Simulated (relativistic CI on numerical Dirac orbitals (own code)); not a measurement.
# One change at a time: Lr LV

Base calculation: Dirac-Coulomb-Breit CI, orbitals from a KLI potential per configuration, model QED, unscaled Slater integrals.

CI space (outside the closed core [Ar] 3d10): 4s2 4p6 4d10 4f3, 4s2 4p6 4d9 4f4, 4s2 4p5 4d10 4f4, 4s2 4p6 4d10 4f2 5s, 4s2 4p6 4d10 4f2 5p, 4s2 4p4 4d10 4f5, 4s2 4p6 4d10 4f 5s2, 4s 4p6 4d10 4f4, 4s2 4p6 4d9 4f3 5s, 4s2 4p6 4d10 4f 5s 5p, 4s2 4p6 4d10 4f2 5d, 4s2 4p6 4d9 4f2 5s2, 4s2 4p6 4d10 4f 5p2, 4s2 4p6 4d10 4f 5s 5d, 4s2 4p6 4d9 4f3 5p, 4s2 4p6 4d10 4f2 5f, 4p6 4d10 4f5, 4s2 4p6 4d10 4f2 5g, 4s2 4p6 4d10 4f 5p 5d, 4s2 4p6 4d10 4f2 6s, 4s2 4p5 4d10 4f3 5s, 4s2 4p5 4d10 4f2 5s2, 4s2 4p6 4d10 4f 5d2, 4s2 4p6 4d10 4f2 6p, 4s2 4p6 4d10 4f2 6d, 4s2 4p6 4d10 4f2 6g, 4s 4p6 4d10 4f2 5s2, 4s2 4p6 4d10 4f2 7s, 4p6 4d10 4f4 5s. Levels of other configurations are missing.

Variants: (1) configuration mixing switched off; (2) one mean potential for all configurations. Shifts of the energy above 4s2 4p6 4d10 4f3 4I°_9/2, in cm⁻¹, for the lowest level and the first level of each name with at least 55 % of one term (blank where a level changes its place among those of its configuration and J or its character, or is not in the variant):

```
                    Level    Base   Δ(1)  Δ(2)
 4s2 4p6 4d10 4f3 4I°_9/2       0      0     0
4s2 4p6 4d10 4f3 4I°_11/2  207467   -461   +61
4s2 4p6 4d10 4f3 2K°_13/2  271536    +85   +61
 4s2 4p6 4d10 4f3 4F°_5/2  274642  +2036   +52
 4s2 4p6 4d10 4f3 4G°_7/2  312393  +2727   +51
 4s2 4p6 4d10 4f3 4D°_1/2  334363  +3127   +46
4s2 4p6 4d10 4f3 4I°_13/2  444917   -375  +117
4s2 4p6 4d10 4f3 2H°_11/2  494617  +1122  +114
 4s2 4p6 4d10 4f3 2D°_5/2  530064  +1806  +108
 4s2 4p6 4d10 4f3 2P°_1/2  549769  +2158  +105
4s2 4p6 4d10 4f3 2I°_13/2  555024   +948  +111
4s2 4p6 4d10 4f3 2L°_17/2  563319  +1493  +115
```

At this charge energies of transitions that change n are usually good to better than 1 %, and those within a shell (Δn = 0) to a few per cent.

Ionisation energy from the two ground configurations alone: base 3129.42 eV. The NIST ASD value (theoretical) is 3060 eV. The gap of more than 2 % comes from missing correlation, or from a tabulated value that is itself an estimate.

LS names give the leading component of a level, which can be under half, so a name can repeat, a term be missing and a line seem to break the LS rules.

Timing: 3 timed runs behind this took 12 to 13 s of wall time each, on one thread (processor not recorded).
